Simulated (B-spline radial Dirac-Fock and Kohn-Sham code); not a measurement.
X-ray scattering factor of Po⁴¹⁺

System: the Po⁴¹⁺ ion, [Kr] 4d7.

These are calculated numbers from a B-spline atomic structure program; the model is Dirac-Fock densities. f₀ is the Fourier transform of the spherical electron density, S the Waller-Hartree incoherent function, and s = sin θ/λ. The electron scattering factor follows from the Mott-Bethe formula f_e = 0.023934 Å⁻¹·(Z − f₀)/s².

```
s (Å⁻¹)      f₀       S  f_e (Å)
      0  43.000   0.000        –
   0.05  42.950   0.043  393.000
   0.07  42.901   0.083  200.746
   0.08  42.871   0.109  153.809
   0.11  42.757   0.205   81.579
   0.13  42.661   0.285   58.544
   0.17  42.424   0.484   34.432
   0.22  42.042   0.801   20.748
   0.28  41.466   1.274   12.985
   0.35  40.643   1.940    8.471
   0.44  39.373   2.945    5.517
   0.56  37.379   4.471    3.558
   0.72  34.367   6.673    2.292
   0.91  30.602   9.307    1.543
   1.15  26.100  12.426    1.048
   1.47  21.237  16.121    0.695
   1.86  17.251  19.952    0.462
   2.37  14.030  23.865    0.298
      3  11.037  27.352    0.194
   3.82   7.886  30.679    0.125
   4.85   5.643  33.726    0.080
   6.16   4.467  36.407    0.050
   7.82   3.484  38.594    0.032
```

f₀ starts at the number of electrons, 43, and has fallen to half at s ≈ 1.45 Å⁻¹. The sum of ⟨r²⟩ over the electrons is 2.736 bohr². For an ion f_e diverges as s goes to zero, because of the net charge.
